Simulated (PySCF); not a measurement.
**Po: excitation energy**

Po [Xe] 4f14 5d10 6s2 6p4 (3P) → Po [Xe] 4f14 5d10 6s2 6p3 6d1 (5D), as a difference of total energies. All numbers are calculated (PySCF 2.14, a scalar-relativistic core potential, in aug-cc-pVQZ-PP with ECP60MDF (7s7p5d3f2g, 92 functions)). Correlated levels: valence: 5s2 5p6 5d10 frozen. The calculations carry no spin-orbit coupling.

| method | excitation energy (eV) |
| --- | --- |
| UHF | 5.799 |
| MP2 (valence) | 6.310 |
| SCS-MP2 (valence) | 6.497 |
| CCSD (valence) | 6.393 |
| CCSD(T) (valence) | 6.414 |

How much does correlation contribute at CCSD(T) (valence)?

6.414 − (5.799) = 0.615 eV, measured against UHF.

Spin-orbit coupling is strong in these open shells (close to jj coupling). The scalar numbers leave it out and a first-order estimate fails, so it can dominate the gap to the real levels.

The promoted electron is Rydberg-like, and one or two diffuse shells describe it only roughly, which tends to raise the upper state.
